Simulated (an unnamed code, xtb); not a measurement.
**Relative energy of two isomers of C3H9ClOSi**

Structure I: `CC(C)O[SiH2]Cl`, a singlet. Structure II: `CC[Si@H](Cl)OC`, a singlet. Both are isolated molecules in the gas phase, relaxed with PBE-D3(BJ)/def2-SVP, each in the lowest conformer that the search found.

Quicker runs give these differences E(II) − E(I): GFN2-xTB +14.6 kcal/mol; HF/STO-3G −8.4 kcal/mol (at GFN2-xTB geometries); r2SCAN-D4/def2-SVP −3.7 kcal/mol (at GFN2-xTB geometries).

Estimate which is lower in electronic energy at CCSD(T)/def2-SVP + ΔMP2/def2-TZVPP, and by roughly how much.

Not settled: CCSD(T)/def2-SVP + ΔMP2/def2-TZVPP gives E(II) − E(I) = −3.0 kcal/mol, but this leans on the basis-set step: CCSD(T) alone gives −0.7 kcal/mol.

How the difference moves with the method:

```csv
level,geometry,E(II) − E(I) (kcal/mol),departure from the last row (kcal/mol),"job, with rough time for the two"
GFN2-xTB,GFN2-xTB,+14.6,+17.6,optimisation
HF/STO-3G,GFN2-xTB,−8.4,−5.4,"single point, 0.38 s"
r2SCAN-D4/def2-SVP,GFN2-xTB,−3.7,−0.7,"single point, 4.2 s"
PBE-D3(BJ)/def2-SVP,PBE-D3(BJ)/def2-SVP,−2.9,0.0,"optimisation, 52 s"
HF/def2-SVP,PBE-D3(BJ)/def2-SVP,−2.6,+0.4,part of the CCSD(T) run
MP2/def2-SVP,PBE-D3(BJ)/def2-SVP,−1.2,+1.8,part of the CCSD(T) run
CCSD(T)/def2-SVP,PBE-D3(BJ)/def2-SVP,−0.7,+2.3,single point
CCSD(T)/def2-SVP + ΔMP2/def2-TZVPP,PBE-D3(BJ)/def2-SVP,−3.0,,"single point, 63 s"
```

As drawn, II has 1 C–Si, 1 C–H in place of 1 C–C, 1 Si–H.

GFN2-xTB puts the two in the other order. The largest departure from CCSD(T)/def2-SVP + ΔMP2/def2-TZVPP is that of GFN2-xTB, 17.6 kcal/mol. The last row adds to CCSD(T) the change of the MP2 difference between the two basis sets, here −2.3 kcal/mol.

With thermal terms from frequencies at re-optimised GFN2-xTB minima (ideal gas, soft modes damped towards free rotors, one conformer each, 298.15 K, 1 atm): on the last row, ΔE + ΔZPE = −2.0, ΔH = −1.7, ΔG = −2.6 kcal/mol.

The correlated steps freeze 14 core orbitals. Mirror images aren't counted in ΔG. Run with the unnamed code, xtb 6.7.1; the last row on 4 threads of Arm Neoverse V1 on a shared host.

Wall-clock times with 15 atoms in the input: unnamed code (10 runs), 0.18 to 32 s each. They ran on 4 threads of Arm Neoverse V1. Each time covers all that its run computed. The machines were shared with other jobs. The unnamed code was a development build.
